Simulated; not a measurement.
`[SiH3]C[O][ZnH]` + `CS[CH2][SnH3]` → `CS[CH2][ZnH]` + `[SiH3]C[O][SnH3]`  (redistribution)

Gas-phase electronic energies from the program, PBE0-D4/def2-TZVP geometries. CCSD(T)/CBS is the MP2 limit (def2-TZVPP, def2-QZVPP) plus CCSD(T) − MP2 in def2-TZVPP, frozen cores. Elements past krypton have def2 core potentials. For Sn outer-core shells are correlated without core-valence functions, which leaves a few kJ/mol of doubt a bond. Scalar relativity is left out up to krypton. Each species was taken in one conformer, which may not be the lowest.

`[SiH3]C[O][ZnH]`:

```xyz
10

Si   -0.582   -1.146   -0.100
C    -0.374    0.536   -0.928
O     0.035    1.477    0.031
Zn    1.312    1.280    1.264
H    -1.687   -1.111    0.894
H    -0.789   -2.294   -1.028
H     0.693   -1.362    0.661
H     0.338    0.459   -1.764
H    -1.324    0.865   -1.371
H     2.378    1.297    2.339
```

`CS[CH2][SnH3]`:

```xyz
12

C    -1.441    1.941    0.128
S     0.192    1.245   -0.158
C    -0.138   -0.497    0.079
Sn    1.673   -1.631   -0.209
H    -1.354    3.022    0.014
H    -1.790    1.720    1.139
H    -2.161    1.565   -0.602
H    -0.878   -0.859   -0.640
H    -0.501   -0.695    1.091
H     2.251   -1.394   -1.795
H     2.846   -1.137    0.925
H     1.300   -3.281    0.028
```

`CS[CH2][ZnH]`:

```xyz
10

C    -1.379   -0.637    0.400
S     0.087   -0.319    1.386
C     1.322   -0.134    0.077
Zn    0.884    1.474   -0.944
H    -1.265   -1.547   -0.191
H    -2.213   -0.770    1.091
H    -1.615    0.199   -0.266
H     2.272    0.020    0.597
H     1.416   -1.065   -0.488
H     0.490    2.780   -1.662
```

`[SiH3]C[O][SnH3]`:

Z-matrix (Å, degrees):
```
Si
C 1 1.889
H 1 1.491 2 109.5
H 1 1.486 2 110.1 3 119.8
H 1 1.486 2 110.1 3 -119.8
O 2 1.412 1 107.8 3 -180.0
H 2 1.102 1 109.1 3 57.8
H 2 1.102 1 109.1 3 -57.8
Sn 6 1.973 2 119.0 1 180.0
H 9 1.698 6 104.0 2 -179.9
H 9 1.708 6 106.9 2 59.6
H 9 1.709 6 106.9 2 -59.5
```

```
           species  MP2/CBS(def2) energy (Eh)
 `[SiH3]C[O][ZnH]`                -2184.24698
   `CS[CH2][SnH3]`                 -692.61184
    `CS[CH2][ZnH]`                -2255.81284
`[SiH3]C[O][SnH3]`                 -621.03490
```

Problem. Work out ΔE.

Solution. ΔE = (-2255.81284) + (-621.03490) − (-2184.24698) − (-692.61184) = 0.01108 Eh = +29.1 kJ/mol. CCSD(T)/CBS gives +28.5 kJ/mol.

Largest T1 diagnostic among the species: 0.017.

In def2-TZVPP, CCSD(T) changes the Hartree–Fock value by +5.8 kJ/mol (the triples alone add +0.1 kJ/mol) and MP2 by +6.4 kJ/mol.

Wall-clock times of runs on species here (10 to 12 atoms): PBE0-D4/def2-TZVPP single point (4 runs), 3 to 4.6 s each; MP2/def2-QZVPP single point (2 runs), 22 to 26 s each; PBE0-D4/def2-TZVP relaxation (4 runs), 21 to 34 s each; PBE0-D4/def2-TZVP vibrational analysis, 92 s; CCSD(T)/def2-TZVPP single point (2 runs), 3.6 to 5.3 min each. They ran on 4 threads of Arm Neoverse V1 or Arm Neoverse V2 (where recorded). Some hosts were shared, and the program was a development build.
